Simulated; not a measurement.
Reactions of CH₈GeO₂Si, SMILES `C[SiH](O)[GeH2][OH]`.

Gas-phase electronic energies from the program, PBE0-D4/def2-TZVP geometries. CCSD(T)/CBS adds triple-zeta CCSD(T) − MP2 to the extrapolated MP2 energy (def2 sets, frozen cores). This one scheme is used for every species. DFT in def2-TZVPP. No spin–orbit coupling; open shells (•) take unrestricted orbitals. Elements past krypton have def2 core potentials. For Br, Ge, Sn outer-core shells are correlated without core-valence functions, which leaves a few kJ/mol of doubt a bond. Scalar relativity is left out up to krypton. One conformer a species, not always the lowest.

```json
{"reaction": "`C[SiH](O)[GeH2][OH]` → `[GeH2]` + `C[SiH](O)O`", "CCSD(T)/CBS(def2) (kJ/mol)": "76"}
{"reaction": "`C[SiH](O)[GeH2][OH]` + HBr → `C[SiH](O)Br` + `[OH][GeH3]`", "CCSD(T)/CBS(def2) (kJ/mol)": "-107"}
{"reaction": "`C[SiH](O)[GeH2][OH]` → `[OH][GeH2]`• + `C[SiH]O`•", "CCSD(T)/CBS(def2) (kJ/mol)": "320"}
{"reaction": "`C[SiH](O)[GeH2][OH]` → `[OH][GeH]` + `C[SiH2]O`", "CCSD(T)/CBS(def2) (kJ/mol)": "104"}
{"reaction": "`C[SiH](O)[GeH2][OH]` + `[OH][SnH]([OH])[Cl]` → `C[O][SnH]([OH])[Cl]` + `O[SiH2][GeH2][OH]`", "CCSD(T)/CBS(def2) (kJ/mol)": "?"}
{"reaction": "`C[SiH](O)[GeH2][OH]` + CH₃OH → `CO[SiH](O)[GeH2][OH]` + CH₄", "CCSD(T)/CBS(def2) (kJ/mol)": "-122"}
{"reaction": "`C[SiH](O)[GeH2][OH]` + H₂O → `[OH][GeH2][SiH](O)O` + CH₄", "CCSD(T)/CBS(def2) (kJ/mol)": "-115"}
{"reaction": "`C[SiH](O)[GeH2][OH]` + HCl → `[OH][GeH2][SiH](O)Cl` + CH₄", "CCSD(T)/CBS(def2) (kJ/mol)": "-118"}
{"reaction": "`C[SiH](O)[GeH2][OH]` → `[CH2]` (triplet) + `O[SiH2][GeH2][OH]`", "CCSD(T)/CBS(def2) (kJ/mol)": "?"}
{"reaction": "`C[SiH](O)[GeH2][OH]` + `C=CN[SiH2]Cl` → `C=CN(C)[SiH2]Cl` + `O[SiH2][GeH2][OH]`", "CCSD(T)/CBS(def2) (kJ/mol)": "?"}
```

Question: Fill in the missing values. (An estimate is asked.)

Answer: The calculation gave: `C[SiH](O)[GeH2][OH]` + `[OH][SnH]([OH])[Cl]` → `C[O][SnH]([OH])[Cl]` + `O[SiH2][GeH2][OH]`: +108.3 kJ/mol; `C[SiH](O)[GeH2][OH]` → `[CH2]` (triplet) + `O[SiH2][GeH2][OH]`: +484.4 kJ/mol; `C[SiH](O)[GeH2][OH]` + `C=CN[SiH2]Cl` → `C=CN(C)[SiH2]Cl` + `O[SiH2][GeH2][OH]`: +70.2 kJ/mol.

Largest T1 diagnostic: 0.016, for `[OH][GeH]`.

Wall-clock times of runs on species here (2 to 14 atoms): PBE0-D4/def2-TZVPP single point (23 runs), 0.2 to 9 s each on 2 to 4 threads, plus one NVIDIA H100 GPU for 2 of the runs; PBE0-D4/def2-TZVP vibrational analysis (19 runs), 0.8 s to 2.6 min each on 2 to 4 threads, plus one NVIDIA H100 GPU for one of the runs. They ran on various AMD EPYC, Arm Neoverse and Intel Xeon processors (where recorded). Some hosts and some GPUs were shared, so the times are rough. The program was a development build.
